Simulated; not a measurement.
The gradient vanishes at this geometry of C2H8NSi (charge +1) (point group Cs).

```xyz
12

Si     1.2732    -0.4201    -0.1901
C     -0.4184    -1.1591     0.1514
C     -1.0469     0.2575     0.1623
N      0.1837     1.1504    -0.1105
H      1.8519    -0.4951    -1.5545
H      2.2741    -0.3266     0.9015
H     -0.5106    -1.6865     1.1079
H     -0.8112    -1.8065    -0.6411
H     -1.7848     0.4254    -0.6291
H     -1.4834     0.5457     1.1243
H      0.0968     1.7018    -0.9721
H      0.3756     1.8131     0.6497
```
Charge +1, spin multiplicity 1.

Problem. Minimum or saddle, according to PBE-D3(BJ)/def2-TZVP, restricted?

Solution. First-order saddle, 78i cm⁻¹. Harmonic wavenumbers (cm⁻¹): 78i, 443, 484, 511, 593, 726, 738, 743, 779, 867, 886, 912, 953, 1007, 1114, 1137, 1194, 1263, 1301, 1404, 1444, 1577, 2220, 2251, 3039, 3041, 3087, 3105, 3376, 3439. The lowest imaginary mode moves mainly H9, H10, H7, H8, H12. Stepping along it and relaxing lowers the energy by 0.20 kcal/mol: the bonds are kept (that point against this one: another conformation, N–C–C–Si torsions 17° against 0°), and the point group is then C1 (minimum). The finite-difference Hessian keeps the D3 coordination weights fixed. Another start of this set ends 4.50 kcal/mol lower than the final point (CC[SiH]=[NH2+]; C1).
